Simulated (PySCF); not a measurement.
Order these species by their calculated properties.

Species are written as SMILES; each is one conformer at its optimised geometry, gas phase, non-relativistic unless stated; the electronic structure was computed with PySCF and density fitting.

The conformers computed, where there is a choice (atom-mapped SMILES and torsion angles):
- `[CH3:1][CH2:2][C:3]([CH3:4])=[S:5]`: C1–C2–C3–C4 -176°
- `[H]/[P:7]=[C:5](/[Si:2]([CH3:1])([CH3:3])[CH3:4])[F:6]`: C1–Si2–C5–F6 58°
- `[CH3:1][S:2][CH:3]1[CH2:4][CH2:5]1`: C1–S2–C3–C4 -148°
- `[CH3:1][CH2:2][Si@@H:3]([NH2:4])[SiH3:5]`: C1–C2–Si3–N4 63°, H–N4–Si3–C2 -47°, H–N4–Si3–C2 174°
- `[CH3:1][CH2:2][SiH2:3][SiH2:4][NH2:5]`: C1–C2–Si3–Si4 54°, C2–Si3–Si4–N5 28°, H–N5–Si4–Si3 48°, H–N5–Si4–Si3 -175°
- `[CH3:1][NH:2][SiH2:3][CH2:4][SiH3:5]`: C1–N2–Si3–C4 -54°, N2–Si3–C4–Si5 -53°
- `[CH3:1][Si@@H:2]([NH2:3])[CH2:4][SiH3:5]`: C1–Si2–C4–Si5 -177°, H–N3–Si2–C1 -50°, H–N3–Si2–C1 172°
- `[CH3:1][SiH2:2]/[CH:3]=[C:4](/[Cl:5])[CH:6]=[O:7]`: C1–Si2–C3–C4 -75°, C3–C4–C6–O7 2°
- `[F:1][C:2]1=[CH:3][P@H+:4]1[C:5]([F:6])=[C:7]([F:8])[F:9]`: C3–P4–C5–F6 24°
- `[CH3:1][NH:2][Si@@H:3]([NH2:4])[N:5]([CH3:6])[CH3:7]`: C1–N2–Si3–N4 62°, N2–Si3–N5–C6 -161°, H–N4–Si3–N2 -42°, H–N4–Si3–N2 -176°

**Question.** Rank by static isotropic polarisability, highest first (CAM-B3LYP/def2-SVPD at GFN2-xTB geometries).
A. `CC[Si@@H](N)[SiH3]`
B. `CSC1CC1`
C. `S=C(C)CC`
D. `C[Si](/C(=P/[H])F)(C)C`

**Answer.** D (102.4 au), A (89.8 au), C (70.3 au), B (67.6 au).

**Question.** By how much do the two ends of that ranking differ?

**Answer.** By 34.8 au, between `[H]/P=C(\F)[Si](C)(C)C` and `CSC1CC1`.

**Question.** Rank by dipole moment, highest first (CAM-B3LYP/def2-SVPD at GFN2-xTB geometries).
A. `CCC(C)=S`
B. `C[SiH2]/C=C(/Cl)C=O`
C. `C([SiH2][SiH2]N)C`
D. `C([SiH2]NC)[SiH3]`
E. `[H]/P=C(\F)[Si](C)(C)C`
F. `CSC1CC1`
G. `C[Si@@H](N)C[SiH3]`

**Answer.** A (2.85 D), F (1.71 D), E (1.48 D), C (1.31 D), D (1.15 D), B (0.88 D), G (0.70 D).

**Question.** Rank by HOMO energy, highest first (CAM-B3LYP/def2-SVPD at GFN2-xTB geometries).
A. `FC1=C[P@H+]1C(F)=C(F)F`
B. `CN[Si@@H](N)N(C)C`
C. `[Si](C)(C)(C)/C(=P/[H])F`
D. `CSC1CC1`
E. `C[Si@@H](N)C[SiH3]`
F. `C(=O)/C(Cl)=C\[SiH2]C`
G. `CN[SiH2]C[SiH3]`

**Answer.** B (-7.52 eV), D (-7.64 eV), G (-8.13 eV), C (-8.50 eV), E (-8.73 eV), F (-9.30 eV), A (-14.28 eV).

**Question.** Rank by lowest triplet excitation (Tamm–Dancoff), highest first (TDA CAM-B3LYP/def2-SVPD at GFN2-xTB geometries).
A. `C[Si@@H](N)C[SiH3]`
B. `CC[SiH2][SiH2]N`
C. `C[SiH2]/C=C(/Cl)C=O`
D. `CSC1CC1`
E. `[H]/P=C(\F)[Si](C)(C)C`
F. `FC1=C[P@H+]1C(F)=C(F)F`
G. `CCC(C)=S`

**Answer.** A (6.20 eV), B (5.49 eV), D (5.00 eV), F (3.79 eV), C (3.07 eV), E (2.60 eV), G (2.16 eV).

**Question.** By how much do the two ends of that ranking differ?

**Answer.** By 4.04 eV, between `C[Si@@H](N)C[SiH3]` and `CCC(C)=S`.

**Question.** Rank by HOMO–LUMO gap, highest first (CAM-B3LYP/def2-SVPD at GFN2-xTB geometries).
A. `C(=C(/C=O)Cl)/[SiH2]C`
B. `CN[Si@@H](N)N(C)C`
C. `CC[Si@@H](N)[SiH3]`
D. `CN[SiH2]C[SiH3]`
E. `FC1=C[P@H+]1C(F)=C(F)F`

**Answer.** C (9.60 eV), D (9.24 eV), B (8.74 eV), E (8.40 eV), A (7.74 eV).

**Question.** Give the two extremes of that set in kcal/mol.

**Answer.** `C[SiH2]/C=C(/Cl)C=O`: 178 kcal/mol; `CC[Si@@H](N)[SiH3]`: 221 kcal/mol.

**Question.** Rank by smallest rotational constant, highest first (GFN2-xTB).
A. `CN[Si@@H](N)N(C)C`
B. `CSC1CC1`
C. `C[SiH2]/C=C(/Cl)C=O`
D. `[H]/P=C(\F)[Si](C)(C)C`
E. `C[Si@@H](N)C[SiH3]`
F. `FC1[P@H+](C(=C(F)F)F)C=1`
G. `CCC(C)=S`

**Answer.** B (2.271 GHz), G (2.133 GHz), E (1.302 GHz), A (1.105 GHz), D (1.035 GHz), C (0.865 GHz), F (0.660 GHz).

**Question.** Give the two extremes of that set in cm⁻¹.

**Answer.** `FC1=C[P@H+]1C(F)=C(F)F`: 0.0220 cm⁻¹; `CSC1CC1`: 0.0757 cm⁻¹.

Timing: 10 timed runs behind this (TDDFT CAM-B3LYP/def2-SVPD; inputs of 11 to 20 atoms) took 15 s to 2.1 min of wall time each (median 62 s), on one thread of various AMD EPYC, Arm Neoverse and Intel Xeon processors (where recorded). Some hosts were shared, so the times are rough.
